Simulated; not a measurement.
`[OH][Ga]1[O]C[SiH2]1`. The species carries charge 0 and has multiplicity 1.

Z-matrix (Å, degrees):
```
C
Si 1 1.924
O 1 1.428 2 105.0
H 1 1.097 2 111.7 3 -119.8
H 1 1.097 2 111.7 3 119.8
Ga 2 2.373 1 73.2 3 -0.0
H 2 1.489 1 116.4 3 114.9
H 2 1.489 1 116.5 3 -115.0
O 6 1.774 2 160.0 1 -180.0
H 9 0.961 6 113.3 2 -180.0
```

(1) What are the harmonic wavenumbers in cm⁻¹ at PBE0-D4/def2-TZVP (finite differences of forces, unscaled)? (An estimate is asked.)

(2) Is this a minimum?

(3) Give the ideal-gas thermochemistry at 298.15 K and 1 bar (rigid rotor, harmonic oscillator; point group Cs, symmetry number 1).

Answers

(1) The calculation gave: 99, 125, 141, 313, 321, 387, 406, 537, 598, 660, 717, 731, 825, 842, 934, 1013, 1206, 1252, 1471, 2203, 2218, 3015, 3057, 3882.

(2) Yes, all 24 modes are real.

(3) Zero-point energy 161.2 kJ/mol; H(298) − E = 182.8 kJ/mol; entropy 354.3 J/(mol·K), of which translation 171.1, rotation 114.3, vibration 69.0; G(298) − E = 77.2 kJ/mol. Modes under 100 cm⁻¹ are hindered rotations or soft bends, so the harmonic entropy is rough.

Wall-clock times of runs on this molecule (10 atoms): PBE0-D4/def2-TZVP relaxation, 21 s; PBE0-D4/def2-TZVP vibrational analysis, 96 s. They ran on 4 threads of Intel Xeon 6975P-C. The hosts were shared with other jobs. The program was a development build.
